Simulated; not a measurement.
All-electron atom: Os II in [Xe] 4f14 5d6 6s1. Method: Dirac Kohn-Sham, exchange-only PBE, spin-unpolarised, spherical densities, finite nucleus; open shells fill j = l - 1/2 first; Fermi nuclear charge, rms radius 5.4126 fm; computed with a radial shooting solver on a logarithmic mesh with Libxc functionals.

Normalised radial functions P(r) = r R(r) (large component), r in bohr:

r          4f5/2    6s1/2
0.00299   0.0000   0.0481
0.004052  0.0000   0.0559
0.005491  0.0000   0.0623
0.007442  0.0000   0.0650
0.01009   0.0001   0.0606
0.01367   0.0004   0.0454
0.01853   0.0011   0.0162
0.02491   0.0029  -0.0251
0.03376   0.0082  -0.0715
0.04575   0.0220  -0.1001
0.062     0.0556  -0.0812
0.08403   0.1303   0.0003
0.1139    0.2777   0.1068
0.1543    0.5258   0.1399
0.2092    0.8624   0.0224
0.2812    1.1876  -0.1581
0.3811    1.3668  -0.1872
0.5166    1.2805   0.0399
0.7001    0.9738   0.2965
0.9488    0.5965   0.2648
1.286     0.2870  -0.0917
1.743     0.1042  -0.4998
2.362     0.0269  -0.6797
3.175     0.0047  -0.5781
4.303     0.0004  -0.3323
5.832     0.0000  -0.1226
7.904     0.0000  -0.0252

4f5/2: eigenvalue -59.817 eV, 0 radial nodes, <r> = 0.553 bohr, 90 % of the charge inside 0.903 bohr. 6s1/2: eigenvalue -12.335 eV, 5 radial nodes at r = 0.0210, 0.0840, 0.217, 0.496, 1.21 bohr, <r> = 2.84 bohr, 90 % of the charge inside 4.18 bohr.

Timing: the run behind this took 0.18 s on one thread (processor not recorded).
